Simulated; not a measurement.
Isolated molecules relaxed with PBE0-D4/def2-TZVP; ΔE leaves out vibrations. CCSD(T)/CBS adds triple-zeta CCSD(T) − MP2 to the extrapolated MP2 energy (def2 sets, frozen cores). Functionals use def2-TZVPP. One conformer a species, not always the lowest.

`NC[SiH2][NH][AlH2]` + `OB[SiH3]` → `OB[SiH2][AlH2]` + `NC[SiH2]N`  (formal exchange of groups at the Al–N bond)

`NC[SiH2][NH][AlH2]`:

Cartesian coordinates in Å:
```
N 1.776 1.667 -1.059
C 1.424 0.441 -0.350
Si -0.380 0.024 -0.691
N -0.955 -1.315 0.242
Al -2.073 -1.327 1.628
H 2.756 1.893 -0.949
H 1.246 2.453 -0.705
H 1.602 0.462 0.737
H 2.032 -0.380 -0.745
H -1.208 1.206 -0.315
H -0.538 -0.237 -2.148
H -0.613 -2.217 -0.064
H -2.631 0.058 2.148
H -2.436 -2.728 2.271
```

`OB[SiH3]`:

```xyz
8

O     1.427   -1.064   -0.440
B     0.170   -0.844    0.001
Si   -0.528    1.056    0.114
H     1.672   -1.994   -0.461
H    -0.515   -1.785    0.318
H    -0.937    1.356    1.517
H    -1.748    1.192   -0.733
H     0.460    2.082   -0.317
```

`OB[SiH2][AlH2]`:

Cartesian coordinates in Å:
```
O -2.100 0.051 -1.097
B -0.878 0.628 -1.025
Si 0.721 -0.501 -0.528
Al 1.051 -0.316 1.896
H -2.804 0.671 -1.309
H -0.774 1.816 -1.204
H 1.936 0.052 -1.200
H 0.566 -1.927 -0.937
H 1.548 1.055 2.529
H 0.733 -1.528 2.876
```

`NC[SiH2]N`:

```xyz
12

N    -1.620    0.195    0.310
C    -0.452   -0.475    0.886
Si    1.087    0.175    0.027
N     0.881   -0.163   -1.644
H    -2.482   -0.191    0.675
H    -1.616    1.179    0.547
H    -0.516   -1.544    0.657
H    -0.363   -0.389    1.980
H     2.324   -0.492    0.519
H     1.214    1.630    0.373
H    -0.046   -0.003   -2.011
H     1.589    0.080   -2.318
```

CCSD(T)/CBS gives +95.1 kJ/mol.

(1) Another level gave +88.1 kJ/mol. Which?
A. PBE0/def2-TZVPP
B. ωB97X-V/def2-TZVPP
C. MP2/def2-TZVPP
D. r2SCAN-D4/def2-TZVPP

Largest T1 diagnostic among the species: 0.015.

Results:

(1) D. r2SCAN-D4 88.1, MP2/def2-TZVPP 103.5, ωB97X-V 92.7, PBE0 77.7 kJ/mol.

From PBE to PBE0 (25 % exact exchange), in def2-TZVPP and without D4, ΔE moves by +3.9 kJ/mol.

CCSD(T)/CBS has its own doubt, a few kJ/mol and more with outer-core shells, so smaller differences from it don't rank the levels.

Wall times of runs on species here (8 to 14 atoms): PBE0-D4/def2-TZVPP single point (4 runs), 1.4 to 4.5 s each on 2 to 4 threads; r2SCAN-D4/def2-TZVPP single point (4 runs), 2.1 to 7.5 s each on 2 to 4 threads; wB97X-V/def2-TZVPP single point (4 runs), 4 to 12 s each on 2 to 4 threads; PBE0-D4/def2-TZVP relaxation (4 runs), 19 s to 3.1 min each on 2 to 4 threads; CCSD(T)/def2-TZVPP single point (4 runs), 23 s to 16 min each on 2 to 4 threads; PBE0-D4/def2-TZVP vibrational analysis (2 runs), 57 to 63 s each on 2 threads. They ran on various AMD EPYC and Arm Neoverse processors. The hosts were shared with other jobs. The program was a development build.
